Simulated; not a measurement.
Calculated with an electronic-structure code (gas phase, PBE0-D4/def2-TZVP geometries, no zero-point term in ΔE). CCSD(T)/CBS adds triple-zeta CCSD(T) − MP2 to the extrapolated MP2 energy (def2 sets, frozen cores). This one scheme is used for every species. DFT in def2-TZVPP. B3LYP here is the variant with VWN-RPA as its local correlation; programs differ in this. Each species was taken in one conformer, which may not be the lowest.

Reaction (ligand exchange at the Si–C bond): `C[SiH2]CB(F)F` + NH₃ → `C[SiH2]N` + `CB(F)F`

CCSD(T)/CBS gives -8.8 kcal/mol.

Problem. Another level gave -8.6 kcal/mol. Which?
A. CCSD(T)/def2-TZVPP
B. SCS-MP2/def2-TZVPP
C. PBE-D4/def2-TZVPP
D. B3LYP/def2-TZVPP

Solution. A. CCSD(T)/def2-TZVPP -8.6, B3LYP -11.0, PBE-D4 -7.4, SCS-MP2/def2-TZVPP -9.6 kcal/mol.

Largest T1 diagnostic among the species: 0.012.

In def2-TZVPP, CCSD(T) changes the Hartree–Fock value by +4.2 kcal/mol (the triples alone add +0.6 kcal/mol) and MP2 changes it by +4.1 kcal/mol. The D4 term adds +1.5 kcal/mol with B3LYP and +0.9 kcal/mol with PBE0; it sums over pairs of atoms, weighted by their polarisabilities, and B3LYP, whose exchange is more repulsive, gets the larger term.

CCSD(T)/CBS has its own doubt, a few kJ/mol and more with outer-core shells, so smaller differences from it don't rank the levels.

Wall-clock times of runs on species here (4 to 13 atoms): PBE0-D4/def2-TZVPP single point (4 runs), 0.46 to 3.6 s each on 2 to 4 threads, plus one NVIDIA H100 GPU for one of the runs; PBE0-D4/def2-TZVP vibrational analysis (3 runs), 7.5 to 96 s each on 2 to 4 threads. They ran on AMD EPYC 7R13 or Arm Neoverse V1 (where recorded). Some hosts and some GPUs were shared, so the times are rough. The program was a development build.
